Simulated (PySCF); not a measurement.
Match each property card to its molecule.

Structures:
1. `O=S(=O)([O-])[C@@H]1CC12CC2`
2. `C#C/C(=C\Cl)CC(F)(F)F`
3. `C1C=CC[P+]1(CC)[BH3-]`
4. `F[C@@H]1C=C(C(F)(F)F)[C@H]2C[C@@H]12`

Card P (geometry PBE0-D3(BJ)/def2-SVP):
* Rotational constants A, B, C: 1.989, 0.767, 0.652 GHz
* Static isotropic polarisability (wB97X-D/def2-SVPD): 78.0 au
* Lowest singlet excitation (TDDFT wB97X-D/def2-SVPD): 6.22 eV (199 nm, f = 0.101)
* Lowest triplet excitation (Tamm–Dancoff) (TDA wB97X-D/def2-SVPD): 4.10 eV
* HOMO energy (wB97X-D/def2-SVPD): -9.82 eV
* Largest of the computed one-bond spin–spin couplings (means over like bonds) (B3LYP/pcJ-1, spin–dipole term left out for some pairs): 19F–13C -334.3 (×3), 19F–13C -242.5, 13C–1H +183.0, 13C–1H +181.2, 13C–1H +180.0, 13C–1H +173.8, 13C–1H +167.8, 13C–1H +160.3 Hz
* 13C chemical shifts (computed TMS as zero) by class (GIAO HF/pcSseg-2): 158.9 (1 C), 141.4 (1 C), 114.1 (1 C), 87.4 (1 C), 20.8 (1 C), 20.0 (1 C), 15.8 (1 C) ppm

Card Q (geometry GFN2-xTB):
- Rotational constants A, B, C: 1.951, 0.658, 0.556 GHz
- Static isotropic polarisability (PBE0/def2-SVPD): 87.9 au
- 13C chemical shifts (computed TMS as zero) by class (GIAO PBE0/pcSseg-1): 147.7 (1 C), 134.1 (1 C), 122.3 (1 C), 100.0 (1 C), 83.5 (1 C), 44.2 (1 C) ppm
- Dipole moment (PBE0/def2-SVPD): 1.98 D
- Point group: C1
- Lowest triplet excitation (Tamm–Dancoff) (TDA PBE0/def2-SVPD): 3.18 eV
- Isotropic shieldings of nuclei other than C and H, by class (GIAO PBE0/pcSseg-1): 252 (3 F), 703 (1 Cl) ppm

Card R (geometry PBE0-D3(BJ)/def2-SVP):
- Rotational constants A, B, C: 2.389, 1.352, 1.187 GHz
- Static isotropic polarisability (PBE0/def2-SVPD): 111.2 au
- Dipole moment (PBE0/def2-SVPD): 5.07 D
- Isotropic shieldings of nuclei other than C and H, by class (GIAO B97-2/pcSseg-1): 149 (1 B), 294 (1 P) ppm
- Vertical ionisation energy (ΔSCF PBE0/def2-SVPD): 9.44 eV
- Strongest line among the 10 lowest singlet transitions (TDDFT PBE0/def2-SVPD): S5 at 6.91 eV (179 nm, f = 0.060)
- Lowest triplet excitation (Tamm–Dancoff) (TDA PBE0/def2-SVPD): 4.22 eV

Card S (geometry GFN2-xTB):
- Rotational constants A, B, C: 2.898, 1.130, 1.033 GHz
- Isotropic shieldings of nuclei other than C and H, by class (GIAO PBE0/pcSseg-1): 107 (1 O), 114 (1 O), 130 (1 O), 190 (1 S) ppm
- 13C chemical shifts (computed TMS as zero) by class (GIAO PBE0/pcSseg-1): 42.2 (1 C), 14.8 (1 C), 12.7 (1 C), 8.8 (1 C), 8.8 (1 C) ppm
- Point group: C1
- HOMO energy (PBE0/pcSseg-1): -2.02 eV

Species are written as SMILES; each is one conformer at its optimised geometry, gas phase, non-relativistic unless stated. Electronic properties by PySCF. NMR classes are plain means over equivalent atoms (diastereotopic ones count apart unless rotation or inversion swaps them), as if these changed places fast.

Task: Which card belongs to which structure?

Result: P = 4, Q = 2, R = 3, S = 1. What ties each card to its structure:
- 1 (card S), [C5H7O3S]-, monoisotopic mass 147.0 u, 9 heavy atoms: 5 C in 5 classes; a HOMO at -2.02 eV for the only species of charge -1; the least shielded carbon (42.2 ppm) is an sp3 carbon bound to sulfur; an asymmetric top with C = 1.033 GHz.
- 2 (card Q), C6H4ClF3, monoisotopic mass 168.0 u, 10 heavy atoms: 6 C in 6 classes; the least shielded carbon (147.7 ppm) is a vinylic C–Cl carbon; an asymmetric top with C = 0.556 GHz, the lowest such constant on the cards; polarisability 87.9 au for 84 electrons; dipole 1.98 D.
- 3 (card R), C6H14BP, monoisotopic mass 128.1 u, 8 heavy atoms: an asymmetric top with C = 1.187 GHz, the highest such constant on the cards; polarisability 111.2 au for 70 electrons; dipole 5.07 D.
- 4 (card P), C7H6F4, monoisotopic mass 166.0 u, 11 heavy atoms: 7 C in 7 classes; the least shielded carbon (158.9 ppm) is a fully substituted alkene carbon; an asymmetric top with C = 0.652 GHz; polarisability 78.0 au for 84 electrons.

One-bond C–F couplings are unscaled; at this level they come out some 30 % too large in size.

Wall times: PBE0/pcSseg-1 NMR shielding (2 runs, 14 to 16 atoms), 31 to 51 s each on one thread; TDDFT wB97X-D/def2-SVPD (17 atoms), 58 s on 2 threads; HF/pcSseg-2 NMR shielding (17 atoms), 60 s on 2 threads; B97-2/pcSseg-1 NMR shielding (22 atoms), 61 s on one thread; B3LYP/pcJ-1 indirect spin-spin coupling (17 atoms), 80 s on 2 threads; PBE0-D3(BJ)/def2-SVP geometry optimisation (2 runs, 17 to 22 atoms), 79 s to 2.9 min each on 1 to 2 threads; TDDFT PBE0/def2-SVPD (2 runs, 14 to 22 atoms), 48 s to 15 min each on one thread. They ran on various Arm Neoverse and Intel Xeon processors. The times give a sense of scale, and aren't a controlled comparison. The hosts were shared with other jobs.
